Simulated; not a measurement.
The numbers below are computed, except where a source is named.
Kinetic energies: the exact non-interacting value of the Kohn-Sham orbitals and orbital-free approximations, in hartree. Species: Mo [Kr] 4d5 5s1; B+ [He] 2s2; Lu3+ [Xe] 4f14; B2+ [He] 2s1. Code: a radial shooting solver on a logarithmic mesh with Libxc functionals. Model: non-relativistic Kohn-Sham, LDA (Slater exchange, Perdew-Wang correlation), spin-polarised, spherical densities, point nucleus. Every spin shell is full or empty, so the densities are truly spherical. Functionals are evaluated on that one density, not self-consistently.

| functional | Mo | B+ | Lu3+ | B2+ |
|---|---|---|---|---|
| exact | 3970.41 | 23.8770 | 13841.5 | 23.0089 |
| Thomas-Fermi | 3749.0 | 21.396 | 13168 | 20.709 |
| von Weizsacker | 1746.5 | 21.889 | 5104.7 | 21.849 |
| TF + vW/9 | 3943.1 | 23.828 | 13736 | 23.137 |
| TF + vW/5 | 4098.4 | 25.774 | 14189 | 25.079 |
| LC94 | 3973.1 | 23.828 | 13835 | 23.093 |
| revAPBEK | 3983.5 | 24.024 | 13859 | 23.274 |
| Thakkar | 3950.2 | 23.881 | 13730 | 23.144 |
| PG1 | 4611.7 | 34.699 | 15633 | 34.229 |

Timing: 4 timed runs behind this needed 0.05 to 0.25 s of wall time each, on one thread (processor not recorded).
